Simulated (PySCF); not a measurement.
C$_{3}$H$_{11}$AlO, charge -1, doublet, at the geometry of the source list (a state made from the parent by changing its charge; the spin is typed, not shown lowest) (in this run its highest filled SCF level lies above zero, so its values depend strongly on the basis, on diffuse functions most of all); BLYP/6-31G in PySCF.

Here is a job for PySCF.
```python
from pyscf import gto, scf, dft

mol = gto.Mole()
mol.atom = '''
    Al    0.10960000   -0.11830000   -0.09920000
    C     1.11410000    1.39920000   -0.95560000
    H     1.80290000    1.01080000   -1.71340000
    H     1.74210000    1.95750000   -0.25210000
    H     0.49810000    2.14440000   -1.47530000
    C     1.07960000   -1.12560000    1.33950000
    H     1.43320000   -0.50290000    2.17090000
    H     1.97280000   -1.62070000    0.94490000
    H     0.47390000   -1.92070000    1.78840000
    C    -1.33550000   -1.05110000   -1.13940000
    H    -1.96270000   -0.38920000   -1.75070000
    H    -2.02020000   -1.64000000   -0.51910000
    H    -0.89510000   -1.76390000   -1.84420000
    O    -1.12560000    0.94590000    1.03830000
    H    -2.07790000    0.97520000    0.91980000
    H    -0.80930000    1.69930000    1.54730000
'''
mol.basis = '6-31g'
mol.charge = -1
mol.spin = 1
mol.verbose = 4
mol.build()

mf = dft.UKS(mol)
mf.xc = 'blyp'
mf.init_guess = 'atom'
mf.kernel()
```

It wrote (shortened):

```
PySCF version 2.14.0

[INPUT] verbose = 4
[INPUT] num. atoms = 16
[INPUT] num. electrons = 51
[INPUT] charge = -1
[INPUT] spin (= nelec alpha-beta = 2S) = 1
[INPUT] symmetry False subgroup None
[INPUT] Mole.unit = angstrom
[INPUT] Symbol           X                Y                Z      unit          X                Y                Z       unit  Magmom
[...]
nuclear repulsion = 234.778291385202
number of shells = 49
number of NR pGTOs = 178
number of NR cGTOs = 71
basis = 6-31g
ecp = {}

******** <class 'pyscf.dft.uks.UKS'> ********
method = UKS
initial guess = atom
damping factor = 0
level_shift factor = 0
DIIS = <class 'pyscf.scf.diis.CDIIS'>
diis_start_cycle = 1
diis_space = 8
diis_damp = 0
SCF conv_tol = 1e-09
SCF conv_tol_grad = None
SCF max_cycles = 50
direct_scf = True
direct_scf_tol = 1e-13
number electrons alpha = 26  beta = 25
XC library pyscf.dft.libxc version 7.1.2
    S. Lehtola, C. Steigemann, M. J. T. Oliveira, and M. A. L. Marques,  SoftwareX 7, 1–5 (2018)
XC functionals = blyp
    A. D. Becke,  Phys. Rev. A 38, 3098 (1988)
    C. Lee, W. Yang, and R. G. Parr,  Phys. Rev. B 37, 785 (1988)
    B. Miehlich, A. Savin, H. Stoll, and H. Preuss,  Chem. Phys. Lett. 157, 200 (1989)
radial grids:
    Treutler-Ahlrichs [JCP 102, 346 (1995); DOI:10.1063/1.469408] (M4) radial grids

becke partition: Becke, JCP 88, 2547 (1988); DOI:10.1063/1.454033
pruning grids: <function nwchem_prune>
grids dens level: 3
symmetrized grids: False
atomic radii adjust function: <function treutler_atomic_radii_adjust>
small_rho_cutoff = 0
Set gradient conv threshold to 3.16228e-05
Spherically averaged atomic HF for {'Al', 'C', 'O', 'H'}

******** <class 'pyscf.scf.atom_hf.AtomSphAverageRHF'> ********
method = AtomSphAverageRHF
initial guess = minao
damping factor = 0
level_shift factor = 0
DIIS = <class 'pyscf.scf.diis.CDIIS'>
diis_start_cycle = 1
diis_space = 8
diis_damp = 0
SCF conv_tol = 1e-09
SCF conv_tol_grad = None
SCF max_cycles = 50
direct_scf = True
direct_scf_tol = 1e-13
atom = Al
Set gradient conv threshold to 3.16228e-05
Initial guess from minao.
init E= -241.729371439744
cycle= 1 E= -241.75316654316  delta_E= -0.0238  |g|=    0  |ddm|= 0.37
cycle= 2 E= -241.753481769962  delta_E= -0.000315  |g|=    0  |ddm|= 0.0652
cycle= 3 E= -241.753488066089  delta_E= -6.3e-06  |g|=    0  |ddm|= 0.00528
cycle= 4 E= -241.753488292518  delta_E= -2.26e-07  |g|=    0  |ddm|= 0.00309
cycle= 5 E= -241.753488292975  delta_E= -4.58e-10  |g|=    0  |ddm|= 7.6e-05
Extra cycle  E= -241.753488292976  delta_E= -7.39e-13  |g|=    0  |ddm|= 3.71e-06
Atomic HF for atom  Al  converged. SCF energy = -241.753488292976

******** <class 'pyscf.scf.atom_hf.AtomSphAverageRHF'> ********
method = AtomSphAverageRHF
initial guess = minao
damping factor = 0
level_shift factor = 0
DIIS = <class 'pyscf.scf.diis.CDIIS'>
diis_start_cycle = 1
diis_space = 8
diis_damp = 0
SCF conv_tol = 1e-09
SCF conv_tol_grad = None
SCF max_cycles = 50
direct_scf = True
direct_scf_tol = 1e-13
atom = C
Set gradient conv threshold to 3.16228e-05
Initial guess from minao.
init E= -37.2760277011609
cycle= 1 E= -37.3124925813144  delta_E= -0.0365  |g|=    0  |ddm|= 0.352
cycle= 2 E= -37.3151528640331  delta_E= -0.00266  |g|=    0  |ddm|= 0.13
cycle= 3 E= -37.3153722895858  delta_E= -0.000219  |g|=    0  |ddm|= 0.0234
cycle= 4 E= -37.3153754157194  delta_E= -3.13e-06  |g|=    0  |ddm|= 0.00545
cycle= 5 E= -37.3153754158137  delta_E= -9.42e-11  |g|=    0  |ddm|= 1.35e-05
Extra cycle  E= -37.3153754158138  delta_E= -1.28e-13  |g|=    0  |ddm|= 1.01e-06
Atomic HF for atom  C  converged. SCF energy = -37.3153754158138

******** 1 electron system ********
Atomic HF for atom  H  converged. SCF energy = -0.49823291072907

******** <class 'pyscf.scf.atom_hf.AtomSphAverageRHF'> ********
method = AtomSphAverageRHF
initial guess = minao
damping factor = 0
level_shift factor = 0
DIIS = <class 'pyscf.scf.diis.CDIIS'>
diis_start_cycle = 1
diis_space = 8
diis_damp = 0
SCF conv_tol = 1e-09
SCF conv_tol_grad = None
SCF max_cycles = 50
direct_scf = True
direct_scf_tol = 1e-13
atom = O
Set gradient conv threshold to 3.16228e-05
Initial guess from minao.
init E= -74.2476276424159
cycle= 1 E= -74.2594338864764  delta_E= -0.0118  |g|=    0  |ddm|= 0.116
cycle= 2 E= -74.2598210623337  delta_E= -0.000387  |g|=    0  |ddm|= 0.0449
cycle= 3 E= -74.2598913000013  delta_E= -7.02e-05  |g|=    0  |ddm|= 0.0122
cycle= 4 E= -74.2598924085094  delta_E= -1.11e-06  |g|=    0  |ddm|= 0.00225
cycle= 5 E= -74.2598924085102  delta_E= -8.67e-13  |g|=    0  |ddm|= 1.3e-06
Extra cycle  E= -74.2598924085103  delta_E= -2.84e-14  |g|=    0  |ddm|= 6.52e-08
Atomic HF for atom  O  converged. SCF energy = -74.2598924085103

tot grids = 183504
init E= -438.668740085675

cycle= 1 E= -437.27368367844  delta_E=  1.4  |g|= 1.41  |ddm|= 3.62
cycle= 2 E= -435.020737685014  delta_E= 2.25  |g|= 2.07  |ddm|= 7.16
cycle= 3 E= -438.229960203032  delta_E= -3.21  |g|= 0.343  |ddm|= 7.18

cycle= 4 E= -438.274722352876  delta_E= -0.0448  |g|= 0.395  |ddm|= 4.46
cycle= 5 E= -438.350557015856  delta_E= -0.0758  |g|= 0.0917  |ddm|= 0.561
cycle= 6 E= -438.360644153327  delta_E= -0.0101  |g|= 0.0399  |ddm|= 0.609
cycle= 7 E= -438.36044079455  delta_E= 0.000203  |g|= 0.0329  |ddm|= 1.36
cycle= 8 E= -438.361868448532  delta_E= -0.00143  |g|= 0.00869  |ddm|= 0.978
cycle= 9 E= -438.361986066395  delta_E= -0.000118  |g|= 0.00121  |ddm|= 0.24
cycle= 10 E= -438.361977318992  delta_E= 8.75e-06  |g|= 0.00267  |ddm|= 0.103
cycle= 11 E= -438.361986468869  delta_E= -9.15e-06  |g|= 0.00112  |ddm|= 0.0359
cycle= 12 E= -438.361988345944  delta_E= -1.88e-06  |g|= 0.000217  |ddm|= 0.0291
cycle= 13 E= -438.361988380603  delta_E= -3.47e-08  |g|= 8.71e-05  |ddm|= 0.00195
cycle= 14 E= -438.36198838799  delta_E= -7.39e-09  |g|= 4.05e-05  |ddm|= 0.00037
cycle= 15 E= -438.361988390078  delta_E= -2.09e-09  |g|= 1.26e-05  |ddm|= 0.000464
cycle= 16 E= -438.361988390315  delta_E= -2.37e-10  |g|= 4.41e-06  |ddm|= 0.000239
Extra cycle  E= -438.361988389975  delta_E= 3.4e-10  |g|= 1.59e-05  |ddm|= 0.000498
converged SCF energy = -438.361988389975  <S^2> = 0.75069393  2S+1 = 2.0006938
```
